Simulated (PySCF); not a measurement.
Predicted microwave data (PBE0/pcSseg-1 in PySCF (dipole) on a GFN2-xTB geometry, gas phase) for one isomer of C6H6F2:

| Quantity | Value |
| --- | --- |
| Rotational constants | A = 6674, B = 886.8, C = 782.8 MHz |
| Dipole components | \|μa\| = 0.50 D, \|μb\| = 0.22 D, \|μc\| = 0.00 D |
| Inertial defect | 0.00 u·Å² |
| κ | -0.96 |

**Question.** Which structure is it? (One computed conformer of each.)
A. `[F:1][CH:2]([F:3])[CH:4]1[CH:5]=[CH:6][CH:7]=[CH:8]1` with F1–C2–C4–C5 -64°
B. `FC1=C[C@@H](F)C=CC1`
C. `[CH2:1]=[C:2]([F:3])/[CH:4]=[CH:5]\[CH:6]=[CH:7]/[F:8]` with C1–C2–C4–C5 180°, C4–C5–C6–C7 180°

**Answer.** C. It is C=C(F)/C=C\C=C/F, a near-prolate asymmetric top, point group Cs. The candidates at the same level (rigid rotor, commonest isotopes):

```tsv
SMILES	A (MHz)	B (MHz)	C (MHz)	μa (D)	μb (D)	μc (D)	Δ (u·Å²)	point group	rotor
FC(F)C1C=CC=C1	4411	1534	1200	2.00	0.00	0.43	-22.74	Cs	asymmetric top
FC1=C[C@@H](F)C=CC1	3371	1722	1198	0.55	2.16	1.06	-21.52	C1	asymmetric top
C=C(F)/C=C\C=C/F	6674	886.8	782.8	0.50	0.22	0.00	0.00	Cs	near-prolate asymmetric top
```

`FC1=C[C@@H](F)C=CC1` has B 94 % too high; `FC(F)C1C=CC=C1` has B 73 % too high. In the right answer the mirror of this Cs structure is the ab plane, so μc vanishes by symmetry. No structure here is proved a minimum.

Time and hardware: 3 timed runs behind this (PBE0/pcSseg-1 NMR shielding; inputs of 14 atoms) took 20 to 28 s of wall time each, on one thread (processor not recorded).
